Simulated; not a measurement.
A set of 12 reactions (redistribution), with CCSD(T)/CBS values in kJ/mol:

```
                                                                               reaction      ΔE
               `B[CH]([SiH3])[GeH3]` + `COB[SiH3]` → `C[O][GeH3]` + `BC([SiH3])B[SiH3]`    95.2
 `[SiH3][SnH]([Cl])[Cl]` + `O[CH2][GaH2]` → `[SiH3][CH2][GaH2]` + `[OH][SnH]([Cl])[Cl]`  -124.3
                  `C[SiH2][SiH2]F` + `BC(F)[SiH2]F` → `C[SiH2][SiH2][SiH2]F` + `BC(F)F`   191.6
                      `Cl[CH2][GeH2][SeH]` + `CB(C)F` → `[CH3][GeH2][SeH]` + `CB(F)CCl`    -3.4
        `[CH3][Al]([OH])[Br]` + `[SiH3][GaH2]` → `[CH3][Al]([OH])[SiH3]` + `[GaH2][Br]`    43.3
`[SiH3][SnH]([Cl])[Cl]` + `CO[SiH](Cl)OC` → `C[O][SnH]([Cl])[Cl]` + `CO[SiH]([SiH3])Cl`   122.7
           `[NH2][InH][NH2]` + `[CH3][GeH2][CH3]` → `[NH2][InH2]` + `[CH3][GeH2][CH2]N`   108.4
          `N#[C][In]([Cl])[Cl]` + `[SiH3][SiH3]` → `[SiH3][In]([Cl])[Cl]` + `N#C[SiH3]`   -63.5
                                    `N=CB(F)S` + `OC[SiH2]F` → `OCB(F)S` + `N=C[SiH2]F`     3.3
        `F[SiH](F)[O][GeH3]` + `[SiH3][O][ZnH]` → `F[SiH](F)O[SiH3]` + `[ZnH][O][GeH3]`    14.8
          `CC(=O)O[Si](F)(Cl)Cl` + `O[SiH2]OBF` → `O[SiH2]O[Si](F)(Cl)Cl` + `CC(=O)OBF`   -10.5
              `[CH3][Al]([OH])[Br]` + `[SiH3]OCS` → `[CH3][Al]([SH])[Br]` + `OCO[SiH3]`    34.6
```

Isolated molecules relaxed with PBE0-D4/def2-TZVP; ΔE leaves out vibrations. CBS: MP2 limit from def2 TZ/QZ plus the TZ coupled-cluster correction, frozen cores. This one scheme is used for every species. DFT in def2-TZVPP. B3LYP here is the variant with VWN-RPA as its local correlation; programs differ in this. Elements past krypton have def2 core potentials. For Br, Ga, Ge, In, Se, Sn outer-core shells are correlated without core-valence functions, which leaves a few kJ/mol of doubt a bond. Scalar relativity is left out up to krypton. Each species was taken in one conformer, which may not be the lowest.

Give the mean, mean absolute and largest difference (level minus CCSD(T)/CBS, kJ/mol) for: PBE-D4, PBE0-D4, B3LYP-D4, ωB97X-V, ωB97M-V, B2PLYP, HF/def2-TZVPP, MP2/def2-TZVPP, SCS-MP2/def2-TZVPP, CCSD/def2-TZVPP, HF/def2-QZVPP, SCS-MP2/def2-QZVPP, HF/CBS(def2), CCSD/CBS(def2). (Estimate.)

The calculation gave: 
```
             level  mean  mean absolute  largest
            PBE-D4  -4.1            8.0    -22.7
           PBE0-D4  -3.2            6.3    -20.2
          B3LYP-D4  -0.8            4.2     14.7
           ωB97X-V  -2.0            4.6    -12.1
           ωB97M-V  -0.2            3.5    -11.0
            B2PLYP   0.2            2.4      5.5
     HF/def2-TZVPP   0.3            7.0     18.2
    MP2/def2-TZVPP   0.9            2.9     -7.5
SCS-MP2/def2-TZVPP   0.5            1.6      3.9
   CCSD/def2-TZVPP   0.1            3.3     -6.8
     HF/def2-QZVPP   0.4            6.2     18.0
SCS-MP2/def2-QZVPP   0.8            2.5      8.7
      HF/CBS(def2)   0.4            6.2     18.0
    CCSD/CBS(def2)   0.6            1.5      4.5
```

The largest T1 diagnostic in the set is 0.016, for `[NH2][InH2]` (customary mark 0.02).

CCSD(T)/CBS is a level of theory with its own doubt, and the functionals carry their triple-zeta basis error, so these figures describe this set and don't rank the functionals.

Wall times of runs on species here (4 to 15 atoms): PBE-D4/def2-TZVPP single point (46 runs), 0.7 to 23 s each on 2 to 4 threads, plus one NVIDIA H100 GPU for 4 of the runs; B3LYP-D4/def2-TZVPP single point (46 runs), 0.95 to 22 s each on 2 to 4 threads, plus one NVIDIA H100 GPU for 4 of the runs; B97M-V/def2-TZVPP single point (38 runs), 2.1 to 16 s each on 2 to 4 threads, plus one NVIDIA H100 GPU for one of the runs; MP2/def2-QZVPP single point (41 runs), 4.6 to 38 s each on 2 to 4 threads, plus one NVIDIA H100 GPU for 4 of the runs; CCSD(T)/def2-QZVPP single point (3 runs), 8.5 to 58 s each on 2 to 4 threads, plus one NVIDIA H100 GPU for 2 of the runs; PBE0-D4/def2-TZVP vibrational analysis (37 runs), 17 s to 4.2 min each on 2 to 4 threads, plus one NVIDIA H100 GPU for one of the runs. They ran on various AMD EPYC, Arm Neoverse and Intel Xeon processors (where recorded). Some hosts and some GPUs were shared, and the program was a development build.
